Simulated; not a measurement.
Bk LXXVII, configuration [Ar] 3d3 (the NIST ground configuration).

Calculated with a radial shooting solver on a logarithmic mesh with Libxc functionals: Dirac Kohn-Sham, relativistic LDA (MacDonald-Vosko exchange, VWN5 correlation), spin-unpolarised, spherical densities, finite nucleus; open shells fill j = l - 1/2 first; Fermi nuclear charge, rms radius 5.82 fm (estimated from 0.836 A^(1/3) + 0.57 fm).

Energy parts (eV):
total: -688369.31
kinetic: 902916.45
electron-nucleus: -1657590.21
Hartree: 71649.94
exchange-correlation: -5345.49

Orbitals (lengths in bohr, moments of r in powers of bohr; r(90%) holds 90 % of the orbital's charge):
orbital  occ.  eigenvalue (eV)  r(90%)  <1/r>       <r^4>      <r^2>  small-component weight
1s1/2       2        -137026.5  0.0236  134.2   1.501e-07  0.0002272                1.43e-01
2s1/2       2        -31154.80  0.0825  34.57  0.00001923   0.003275                3.44e-02
2p1/2       2        -30398.68  0.0711  34.51  0.00001076   0.002224                3.45e-02
2p3/2       4        -25429.22  0.0851  24.31  0.00002183   0.003345                2.87e-02
3s1/2       2        -11989.71   0.192  13.18   0.0005740    0.01958                1.31e-02
3p1/2       2        -11687.58   0.183  13.09   0.0004683    0.01727                1.30e-02
3p3/2       4        -10387.35   0.206  10.32   0.0007487    0.02213                1.14e-02
3d3/2       3        -9979.032   0.180  10.18   0.0004321    0.01601                1.12e-02
3d5/2       0        -9707.923   0.186  9.646   0.0004928    0.01725                1.08e-02

The highest occupied level is 3d3/2 at -9979.0 eV. The electron density at the nucleus is 9.198e+06 e/bohr^3.

Time and hardware: the calculation behind this took 0.05 s on one thread (processor not recorded).
